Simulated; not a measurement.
Species: Ac XXVII. Configuration: [Kr] 4d10 4f14 5s2 5p1. All-electron calculation, Dirac Kohn-Sham, PBE, spin-unpolarised, spherical densities, point nucleus; open shells are shared between the two j in proportion to 2j + 1. Program: a radial shooting solver on a logarithmic mesh with Libxc functionals.

Spin-orbit splittings of the eigenvalues, e(l+1/2) - e(l-1/2), with zeta = 2 splitting/(2l+1) and mean radii in bohr:

shell  occ.  splitting (eV)  zeta (eV)  <r> j=l-1/2  <r> j=l+1/2
2p        6            3254       2169      0.04830      0.05812
3p        6           745.0      496.7       0.1453       0.1630
3d       10           154.0      61.58       0.1407       0.1460
4p        6           194.0      129.4       0.3339       0.3683
4d       10           36.51      14.60       0.3650       0.3751
4f       14           9.510      2.717       0.3625       0.3673
5p        1           57.69      38.46       0.6751       0.7272

Timing: the run behind this took 0.18 s of wall time on one thread (processor not recorded).
